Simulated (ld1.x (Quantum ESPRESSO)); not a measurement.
**rubidium (Rb): PAW pseudisation with BLYP, scalar-relativistic reference atom.**

Input for ld1.x (Quantum ESPRESSO) 7.5:

```
&input
   title='Rb', zed=37., rel=1, dft='BLYP', iswitch=3,
   config='[Kr] 4d-2 5s1 5p0',
   nld=3, rlderiv=3.00, eminld=-4.0, emaxld=5.0, deld=0.02
 /
 &inputp
   pseudotype=3, lpaw=.true., tm=.true., lloc=-1, rcloc=1.65,
   nlcc=.false.,
   which_augfun='BESSEL', rmatch_augfun=1.55,
   file_pseudopw='Rb.UPF', file_wfcaegen='ae.wfc', file_wfcncgen='nc.wfc', file_beta='beta', file_chi='chi', file_wfcusgen='us.wfc'
 /
6
4S  1  0   2.00   0.00  2.35  2.75  0.0
5S  2  0   1.00   0.00  2.35  2.75  0.0
4P  2  1   6.00   0.00  2.35  2.50  0.0
5P  3  1   0.00   0.00  2.35  2.50  0.0
4D  3  2  -2.00   0.45  1.55  2.10  0.0
4D  3  2  -2.00   1.05  1.55  2.10  0.0
 &test
   configts(1)='4s2 4p6 5s1 5p0'
 /
```

Command:

```bash
ld1.x < Rb.in > Rb.out
```

Resulting log (shortened: banner, matrices, multipoles, cross overlaps and the repeated all-electron block are left out):

```
Program LD1 v.7.5
     --------------------------- All-electron run ----------------------------

     Rb
     scalar relativistic calculation

     atomic number is 37.00
     dft =BLYP   lsd =0 sic =0 latt =0  beta=0.20 tr2=1.0E-14
     Exchange-correlation= BLYP
                           (   1   3   1   3   0   0   0)
     mesh =1219 r(mesh) = 100.89517 a.u. xmin = -7.00 dx = 0.01250
     1 Ry =  13.60569312 eV, c = 137.03599908

     n l     nl                  e(Ry)          e(Ha)          e(eV)
     1 0     1S 1( 2.00)     -1105.1983      -552.5992    -15036.9890
     2 0     2S 1( 2.00)      -147.6189       -73.8095     -2008.4578
     2 1     2P 1( 6.00)      -130.8816       -65.4408     -1780.7355
     3 0     3S 1( 2.00)       -21.8693       -10.9347      -297.5475
     3 1     3P 1( 6.00)       -16.5039        -8.2519      -224.5468
     4 0     4S 1( 2.00)        -2.3270        -1.1635       -31.6605
     4 1     4P 1( 6.00)        -1.1543        -0.5772       -15.7052
     3 2     3D 1(10.00)        -7.6258        -3.8129      -103.7540
     5 0     5S 1( 1.00)        -0.1592        -0.0796        -2.1666
     5 1     5P 1( 0.00)        -0.0472        -0.0236        -0.6428

     final scf error:  7.3E-15 reached in  31 iterations

     Etot =   -5963.330171 Ry,   -2981.665085 Ha,  -81135.240294 eV

     Ekin =    6107.729843 Ry,    3053.864922 Ha,   83099.897926 eV
     Encl =  -14370.739303 Ry,   -7185.369651 Ha, -195523.868905 eV
     Eh   =    2501.942056 Ry,    1250.971028 Ha,   34040.655824 eV
     Exc  =    -202.262767 Ry,    -101.131383 Ha,   -2751.925138 eV

     normalization and overlap integrals

     s(1S/1S) =  1.000000  <r> =   0.0403  <r2> =    0.0022  r(max) =   0.0264
     s(2S/2S) =  1.000000  <r> =   0.1779  <r2> =    0.0373  r(max) =   0.1498
     s(2P/2P) =  1.000000  <r> =   0.1551  <r2> =    0.0294  r(max) =   0.1196
     s(3S/3S) =  1.000000  <r> =   0.5108  <r2> =    0.2997  r(max) =   0.4500
     s(3P/3P) =  1.000000  <r> =   0.5189  <r2> =    0.3148  r(max) =   0.4444
     s(4S/4S) =  1.000000  <r> =   1.4536  <r2> =    2.4134  r(max) =   1.2543
     s(4P/4P) =  1.000000  <r> =   1.7308  <r2> =    3.4893  r(max) =   1.4213
     s(3D/3D) =  1.000000  <r> =   0.5255  <r2> =    0.3385  r(max) =   0.3922
     s(5S/5S) =  1.000000  <r> =   5.1649  <r2> =   30.8158  r(max) =   4.2168
     s(5P/5P) =  1.000000  <r> =   7.8923  <r2> =   73.0827  r(max) =   6.2908

     ------------------------ End of All-electron run ------------------------

     --------------------- Generating PAW atomic setup --------------------

      Generating local potential from pseudized AE potential:
      Matching radius rcloc =   1.6500

      Local pseudo, rcloc= 1.631 Estimated cut-off energy=     9.34 Ry

      Computing core charge for PAW:

       r > 0.93 : true rho core
       r < 0.93 : rho core = a sin(br)/r    a=  13.90  b=   2.91

      Integrated core pseudo-charge :   5.72
      Wfc-us  4S rcutus= 2.757  Estimated cut-off energy=     7.40 Ry
      Wfc-us  5S rcutus= 2.757  Estimated cut-off energy=    15.21 Ry
      Wfc-us  4P rcutus= 2.494  Estimated cut-off energy=    13.30 Ry
      Wfc-us  5P rcutus= 2.494  Estimated cut-off energy=    23.30 Ry
      Wfc-us  4D rcutus= 2.094  Estimated cut-off energy=    25.38 Ry
      Wfc-us  4D rcutus= 2.094  Estimated cut-off energy=    26.70 Ry

     Required augmentation: BESSEL   radius:    1.550000
     Suggested rho cutoff for augmentation:  41.26 Ry

     Estimated PAW energy = -240.775688 Ryd

     ------------------- End of pseudopotential generation -------------------

     Computing logarithmic derivative in   2.99023
     Message from routine run_pseudo:
     Warning: convergence not achieved
     Computing logarithmic derivative in   2.99023
     Computing the partial wave expansion
     R is outside the sphere for l=    0 j= 0.00
     R is outside the sphere for l=    0 j= 0.00
     R is outside the sphere for l=    1 j= 0.00
     R is outside the sphere for l=    1 j= 0.00
     R is outside the sphere for l=    2 j= 0.00
     R is outside the sphere for l=    2 j= 0.00

     ---------------------- Testing the pseudopotential ----------------------

     Rb
     scalar relativistic calculation

     atomic number is 37.00   valence charge is  9.00
     dft = SLA  LYP  B88  BLYP   lsd =0 sic =0 latt =0  beta=0.20 tr2=1.0E-14
     mesh =1219 r(mesh) = 100.89517 xmin = -7.00 dx = 0.01250

     n l     nl             e AE (Ry)        e PS (Ry)    De AE-PS (Ry)
     1 0     4S   1( 2.00)       -2.32700       -2.32730        0.00030
     2 1     4P   1( 6.00)       -1.15431       -1.15451        0.00020
     2 0     5S   1( 1.00)       -0.15924       -0.15951        0.00027
     3 1     5P   1( 0.00)       -0.04725       -0.04718       -0.00006

     eps = 2.4E-11  iter =201

     Etot =   -5963.330171 Ry,   -2981.665085 Ha,  -81135.240294 eV
     Etotps =  -240.776864 Ry,    -120.388432 Ha,   -3275.936128 eV

     Ekin =      75.841709 Ry,      37.920854 Ha,    1031.879013 eV
     Encl =    -152.993840 Ry,     -76.496920 Ha,   -2081.587243 eV
     Ehrt =      38.634963 Ry,      19.317482 Ha,     525.655457 eV
     Ecxc =    -202.259696 Ry,    -101.129848 Ha,   -2751.883355 eV

     ---------------------- End of pseudopotential test ----------------------
```

The ghost test of this file was not conclusive. Its overlap operator is not positive definite in a basis up to 400 Ry (lowest eigenvalue s -0.05, p -0.06), so the file is unfit for use: the generalised eigenproblem breaks down once the basis is large enough, and its test numbers describe a broken file.

Generation and configuration tests took about 4.6 s on one core of a shared server CPU.

Transferability test of the new file with ld1.x, input:

```
&input
   title='Rb', zed=37., rel=1, dft='BLYP', iswitch=2,
   config='[Kr] 4d-2 5s1 5p0'
 /
 &test
   file_pseudo='Rb.UPF', nconf=6,
   configts(1)='4s2 4p6 5s1 5p0',
   configts(2)='4s2 4p6 5s0 5p0',
   configts(3)='4s2 4p6 5s0.5 5p0',
   configts(4)='4s2 4p6 5s0 5p1',
   configts(5)='4s2 4p5 5s1 5p0',
   configts(6)='4s1 4p6 5s1 5p0'
 /
```

```bash
ld1.x < Rb.test.in > Rb.test.out
```

Pseudopotential blocks of its output, shortened (energy terms left out; the distinct warnings before each block abridged to one line each):

```
     Warning: convergence not achieved
     ---------------------- Testing the pseudopotential ----------------------

     n l     nl             e AE (Ry)        e PS (Ry)    De AE-PS (Ry)
     1 0     4S   1( 2.00)       -2.32700       -2.32730        0.00030
     2 1     4P   1( 6.00)       -1.15431       -1.15451        0.00020
     2 0     5S   1( 1.00)       -0.15924       -0.15951        0.00027
     3 1     5P   1( 0.00)       -0.04725       -0.04718       -0.00006

     eps = 8.4E-12  iter =201

     Etot =   -5963.330171 Ry,   -2981.665085 Ha,  -81135.240294 eV
     Etotps =  -240.776864 Ry,    -120.388432 Ha,   -3275.936128 eV

     ---------------------- End of pseudopotential test ----------------------

          Warning: convergence not achieved
     ---------------------- Testing the pseudopotential ----------------------

     n l     nl             e AE (Ry)        e PS (Ry)    De AE-PS (Ry)
     1 0     4S   1( 2.00)       -2.75516       -2.75610        0.00093
     2 1     4P   1( 6.00)       -1.57843       -1.57924        0.00081
     2 0     5S   1( 0.00)       -0.46008       -0.46113        0.00105
     3 1     5P   1( 0.00)       -0.27940       -0.27991        0.00051

     eps = 1.0E-11  iter =201

     Etot =   -5963.021898 Ry,   -2981.510949 Ha,  -81131.046027 eV
     Etotps =  -240.468595 Ry,    -120.234297 Ha,   -3271.741904 eV
     dEtot_ae =       0.308273 Ry
     dEtot_ps =       0.308270 Ry,   Delta E=       0.000003 Ry

     ---------------------- End of pseudopotential test ----------------------

          Warning: convergence not achieved
     ---------------------- Testing the pseudopotential ----------------------

     n l     nl             e AE (Ry)        e PS (Ry)    De AE-PS (Ry)
     1 0     4S   1( 2.00)       -2.52637       -2.52689        0.00052
     2 1     4P   1( 6.00)       -1.35221       -1.35262        0.00042
     2 0     5S   1( 0.50)       -0.30660       -0.30714        0.00054
     3 1     5P   1( 0.00)       -0.16427       -0.16438        0.00011

     eps = 2.8E-11  iter =201

     Etot =   -5963.214391 Ry,   -2981.607195 Ha,  -81133.665024 eV
     Etotps =  -240.661090 Ry,    -120.330545 Ha,   -3274.360939 eV
     dEtot_ae =       0.115780 Ry
     dEtot_ps =       0.115774 Ry,   Delta E=       0.000006 Ry

     ---------------------- End of pseudopotential test ----------------------

          Warning: convergence not achieved
     ---------------------- Testing the pseudopotential ----------------------

     n l     nl             e AE (Ry)        e PS (Ry)    De AE-PS (Ry)
     1 0     4S   1( 2.00)       -2.43387       -2.43432        0.00045
     2 1     4P   1( 6.00)       -1.25900       -1.25936        0.00035
     2 0     5S   1( 0.00)       -0.21364       -0.21411        0.00047
     3 1     5P   1( 1.00)       -0.08764       -0.08768        0.00004

     eps = 2.2E-12  iter =201

     Etot =   -5963.211034 Ry,   -2981.605517 Ha,  -81133.619350 eV
     Etotps =  -240.657730 Ry,    -120.328865 Ha,   -3274.315223 eV
     dEtot_ae =       0.119137 Ry
     dEtot_ps =       0.119134 Ry,   Delta E=       0.000003 Ry

     ---------------------- End of pseudopotential test ----------------------

          Warning: convergence not achieved
     Warning: n=1, l=0 expected 0 nodes, found 1
     Warning: n=2, l=1 expected 0 nodes, found 1
     ---------------------- Testing the pseudopotential ----------------------

     n l     nl             e AE (Ry)        e PS (Ry)    De AE-PS (Ry)
     1 0     4S   1( 2.00)       -3.15628       -3.15306       -0.00323
     2 1     4P   1( 5.00)       -1.93962       -1.93627       -0.00335
     2 0     5S   1( 1.00)       -0.59328       -0.59420        0.00092
     3 1     5P   1( 0.00)       -0.38532       -0.38535        0.00002

     eps = 1.0E-11  iter =201

     Etot =   -5961.793906 Ry,   -2980.896953 Ha,  -81114.338351 eV
     Etotps =  -239.241242 Ry,    -119.620621 Ha,   -3255.042914 eV
     dEtot_ae =       1.536264 Ry
     dEtot_ps =       1.535623 Ry,   Delta E=       0.000642 Ry

     ---------------------- End of pseudopotential test ----------------------
```

The test run then stopped with an error in new_paw_hamiltonian: “negative rho”.
